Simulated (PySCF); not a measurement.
An unknown is described by computed data only.

Elements present: C, H, N and Si. Monoisotopic mass: 105.0430 u.

| Property | Result |
| --- | --- |
| Polarisability | 89.8 au [CAM-B3LYP/def2-SVPD] |
| UV, first state | lowest singlet excitation: 6.17 eV (201 nm, f = 0.007) [TDDFT CAM-B3LYP/def2-SVPD] |
| NMR, other nuclei | isotropic shieldings of nuclei other than C and H, by class: 261 (1 N), 373 (1 Si), 471 (1 Si) ppm [GIAO PBE0/pcSseg-1] |
| Rotational structure | rotational constants A, B, C: 4.906, 1.599, 1.320 GHz [GFN2-xTB] |
| 13C NMR | chemical shifts (computed TMS as zero) by class: 11.4 (1 C), 10.9 (1 C) ppm [GIAO PBE0/pcSseg-1] |
| 1H NMR | chemical shifts (computed TMS as zero) by class: 5.26 (1 H), 3.24 (3 H), 1.24 (3 H), 0.90 (1 H), 0.61 (1 H), 0.11 (2 H) ppm [GIAO PBE0/pcSseg-1] |

Gas-phase values; electronic properties from PySCF, density fitting. Levels stand in brackets. The structure is a single GFN2-xTB conformer in the gas phase; no vibrational or solvent corrections. NMR classes are plain means over equivalent atoms (diastereotopic ones count apart unless rotation or inversion swaps them), as if these changed places fast.

Question: Which formula fits the mass and the elements?

Answer: C2H11NSi2 (calculated 105.0430). No other formula that holds each of these elements comes within 0.0003 u with a fitting electron parity and a possible valence count.

Question: Give a SMILES that accounts for the data.

Answer: Numbering: `[CH3:1][CH2:2][Si@@H:3]([NH2:4])[SiH3:5]`. Its formula, C2H11NSi2, gives 0 degrees of unsaturation, so no ring and no π bond. 2 carbons fall into 2 classes; from least to most shielded: methyl carbon [C1] (11.4 ppm), sp3 carbon bound to silicon [C2] (10.9 ppm). Hydrogen classes from least to most shielded: 1 H on an SiH silicon, Si3 (5.26 ppm), 3 H on an SiH3 silicon, Si5 (3.24 ppm), 3 H on a methyl carbon, C1 (1.24 ppm, a mean of values up to 0.6 ppm apart in this geometry), 1 H on an sp3 carbon bound to silicon, C2 (0.90 ppm), 1 H on an sp3 carbon bound to silicon, C2 (0.61 ppm), 2 H on a silicon-bound nitrogen, N4 (0.11 ppm). The other shieldings belong to: 261 ppm, silicon-bound nitrogen [N4]; 373 ppm, SiH silicon [Si3]; 471 ppm, SiH3 silicon [Si5]. The optimised geometry has point group C1 and is an asymmetric top. Structure: `CC[Si@@H](N)[SiH3]`. Computed isomers that give other values at the same levels: `CC[SiH2]N[SiH3]` (1H chemical shifts (computed TMS as zero) by class: 4.77 (2 H), 4.74 (3 H), 1.11 (3 H), 0.90 (2 H), -0.86 (1 H) ppm); `CN[SiH2][SiH2]C` (13C chemical shifts (computed TMS as zero) by class: 35.9 (1 C), -10.0 (1 C) ppm); `C[SiH](C)[SiH2]N` (13C chemical shifts (computed TMS as zero) by class: -5.3 (2 C) ppm). The assignments are read from this structure; whether some other isomer fits the data as well wasn't checked. The mirror image fits equally.

Conformer computed: `[CH3:1][CH2:2][Si@@H:3]([NH2:4])[SiH3:5]`: C1–C2–Si3–N4 63°, H–N4–Si3–C2 -47°, H–N4–Si3–C2 174°.

Wall-clock times with 16 atoms in the input: TDDFT CAM-B3LYP/def2-SVPD, 15 s; PBE0/pcSseg-1 NMR shielding (4 runs), 17 to 50 s each. They ran on one thread of various AMD EPYC, Arm Neoverse and Intel Xeon processors. Each time covers all that its run computed. The hosts were shared with other jobs.
